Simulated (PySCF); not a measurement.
**From computed data to an observable: dipole moment from atomic charges**

Mg(OH)(NH2) (H3MgNO), SMILES [OH][Mg][NH2]. Atoms are numbered in the order given.

```xyz
6

Mg     0.0444    -0.0148     0.0000
O      1.8243     0.0675     0.0000
H      2.6749    -0.3619     0.0000
N     -1.8444    -0.0021     0.0000
H     -2.4459     0.0074    -0.8134
H     -2.4459     0.0074     0.8134
```
Charge 0, spin multiplicity 1.

Coordinates come from a TPSSh-D3(BJ)/def2-TZVP optimisation. One conformer was computed; it need not be the lowest.

Charges (e) from ωB97X/def2-TZVPD (PySCF):

| atom | IAO | ESP fit |
|---|---|---|
| Mg1 | 1.668 | 1.404 |
| O2 | -1.232 | -1.112 |
| H3 | 0.361 | 0.425 |
| N4 | -1.284 | -1.661 |
| H5 | 0.244 | 0.472 |
| H6 | 0.244 | 0.472 |

The dipole moment of the full density is 0.83 D.

**Question.** What dipole moment does each set of point charges give, and which comes closer to that of the density?

**Answer.** 
μ = Σ q r, and 1 e Å = 4.8032 D.
IAO: Σ q r = (-0.033, -0.232, 0.000) e Å, |μ| = 1.13 D.
ESP fit: Σ q r = (-0.075, -0.239, 0.000) e Å, |μ| = 1.20 D.
IAO comes closer in size. Point charges leave out the atoms' own dipoles (lone pairs, polarised bonds); a fit to the potential can absorb part of them, but here its dipole is still well above that of the density and no better than that of the IAO charges.
